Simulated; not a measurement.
Results of a calculation; reference values are marked as such.
Ionisation ladder of osmium, from Os XLV to Os LXVI. Each ion is in the ground configuration listed by NIST, and IE = E(next ion) - E(this ion). Level of theory: Dirac Kohn-Sham, PBE, spin-unpolarised, spherical densities, point nucleus; open shells are shared between the two j in proportion to 2j + 1 (a radial shooting solver on a logarithmic mesh with Libxc functionals).

species        configuration  E (hartree)  IE, Delta-SCF (eV)  IE, NIST (eV)       kind  error (eV)
Os XLV     [Ar] 3d10 4s2 4p2  -15971.9893              2269.4           2336     theory       -66.6
Os XLVI    [Ar] 3d10 4s2 4p1  -15888.5888              2328.0           2400     theory       -72.0
Os XLVII       [Ar] 3d10 4s2  -15803.0374              2566.9           2552     theory       +14.9
Os XLVIII      [Ar] 3d10 4s1  -15708.7051              2627.6           2616  semi-emp.       +12.1
Os XLIX            [Ar] 3d10  -15612.1425              4406.5           4374     theory       +32.5
Os L                [Ar] 3d9  -15450.2075              4540.9           4501     theory       +39.9
Os LI               [Ar] 3d8  -15283.3341              4676.7           4635     theory       +41.7
Os LII              [Ar] 3d7  -15111.4680              4814.0           4779     theory       +35.0
Os LIII             [Ar] 3d6  -14934.5556              4952.8           4917     theory       +35.8
Os LIV              [Ar] 3d5  -14752.5440              5093.0           5052     theory       +41.0
Os LV               [Ar] 3d4  -14565.3813              5234.5           5280     theory       -45.5
Os LVI              [Ar] 3d3  -14373.0167              5377.4           5421     theory       -43.6
Os LVII             [Ar] 3d2  -14175.4006              5521.6           5575     theory       -53.4
Os LVIII            [Ar] 3d1  -13972.4849              5667.1           5717     theory       -49.9
Os LIX                  [Ar]  -13764.2234              6261.3           6115     theory      +146.3
Os LX           [Ne] 3s2 3p5  -13534.1242              6391.9           6240     theory      +151.9
Os LXI          [Ne] 3s2 3p4  -13299.2245              6523.0           6376     theory      +147.0
Os LXII         [Ne] 3s2 3p3  -13059.5076              6654.4           6503     theory      +151.4
Os LXIII        [Ne] 3s2 3p2  -12814.9619              6785.9           7039     theory      -253.1
Os LXIV         [Ne] 3s2 3p1  -12565.5832              6917.3           7185     theory      -267.7
Os LXV              [Ne] 3s2  -12311.3776              7497.7           7468     theory       +29.7
Os LXVI             [Ne] 3s1  -12035.8426              7624.8           7610     theory       +14.8

Reference values: NIST Atomic Spectra Database (exp. = measured, semi-emp. = semi-empirical, theory = theoretical value adopted there). Errors are taken from the NIST values before rounding. The ionisation energy per charge of the ion left behind rises most, in proportion, at Os XLIX ([Ar] 3d10), from 54.742 to 89.928 eV. Spin polarisation and multiplet splitting are left out, so open shells lie too high by an amount that depends on their filling. Sharing an open shell by 2j + 1 raises it above the true ground level by a part of the spin-orbit splitting, which enters the differences from NIST.

Beside tabulated values, note that spin-unpolarised runs miss the spin-polarisation part of the exchange energy of open shells.

Run times: 23 timed runs behind this needed 0.05 to 0.12 s of wall time each (median 0.08 s), on one thread (processor not recorded).
